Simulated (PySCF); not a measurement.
Isomers of C2H12Ge2Si, mass 211.913 u with the commonest isotopes. Level of theory: PBE0-D3(BJ)/def2-SVP geometry optimisation, gas phase in PySCF. One conformer each, none proved a minimum here; rigid rotors.

Question: Order these by dipole moment, largest first.
A. `[CH3:1][Ge@@H:2]([GeH3:3])[CH2:4][SiH3:5]` with C1–Ge2–C4–Si5 -58°
B. `[SiH3:1][CH2:2][GeH2:3][CH2:4][GeH3:5]` with Si1–C2–Ge3–C4 58°, C2–Ge3–C4–Ge5 56°
C. `[CH3:1][CH2:2][GeH2:3][GeH2:4][SiH3:5]` with C1–C2–Ge3–Ge4 57°, C2–Ge3–Ge4–Si5 43°

Answer: A (1.04 D), C (0.90 D), B (0.39 D).

Question: Order these by radius of gyration √(Σ m r²/M), largest first.
A. `[CH3:1][CH2:2][GeH2:3][GeH2:4][SiH3:5]` with C1–C2–Ge3–Ge4 57°, C2–Ge3–Ge4–Si5 43°
B. `[CH3:1][Ge@@H:2]([GeH3:3])[CH2:4][SiH3:5]` with C1–Ge2–C4–Si5 -58°
C. `[SiH3:1][CH2:2][GeH2:3][CH2:4][GeH3:5]` with Si1–C2–Ge3–C4 58°, C2–Ge3–C4–Ge5 56°
D. `[CH3:1][CH2:2][SiH2:3][GeH2:4][GeH3:5]` with C1–C2–Si3–Ge4 60°, C2–Si3–Ge4–Ge5 41°

Answer: C (2.027 Å), D (1.940 Å), B (1.879 Å), A (1.859 Å).

Question: Order these by rotational constant C, smallest first.
A. `[SiH3:1][CH2:2][GeH2:3][CH2:4][GeH3:5]` with Si1–C2–Ge3–C4 58°, C2–Ge3–C4–Ge5 56°
B. `[CH3:1][CH2:2][GeH2:3][GeH2:4][SiH3:5]` with C1–C2–Ge3–Ge4 57°, C2–Ge3–Ge4–Si5 43°
C. `[CH3:1][CH2:2][SiH2:3][GeH2:4][GeH3:5]` with C1–C2–Si3–Ge4 60°, C2–Si3–Ge4–Ge5 41°
D. `[CH3:1][Ge@@H:2]([GeH3:3])[CH2:4][SiH3:5]` with C1–Ge2–C4–Si5 -58°

Answer: A (609.4 MHz), C (681.9 MHz), D (738.0 MHz), B (756.8 MHz).

| SMILES | point group | Ia (u·Å²) | Ib (u·Å²) | Ic (u·Å²) | κ | μa (D) | μb (D) | μc (D) |
| --- | --- | --- | --- | --- | --- | --- | --- | --- |
| [SiH3][CH2][GeH2][CH2][GeH3] | C1 | 273.27 | 638.93 | 829.25 | -0.71 | 0.01 | 0.39 | 0.07 |
| [CH3][Ge@@H]([GeH3])[CH2][SiH3] | C1 | 276.81 | 534.35 | 684.78 | -0.62 | 0.57 | 0.84 | 0.23 |
| CC[SiH2][GeH2][GeH3] | C1 | 275.56 | 578.27 | 741.16 | -0.67 | 0.61 | 0.72 | 0.08 |
| C[CH2][GeH2][GeH2][SiH3] | C1 | 258.19 | 538.81 | 667.78 | -0.70 | 0.67 | 0.61 | 0.04 |

Timing: 4 timed runs behind this (PBE0-D3(BJ)/def2-SVP geometry optimisation; inputs of 17 atoms) took 64 s to 1.8 min of wall time each, on one thread of Intel Xeon 6975P-C (where recorded). Some hosts were shared with other jobs.
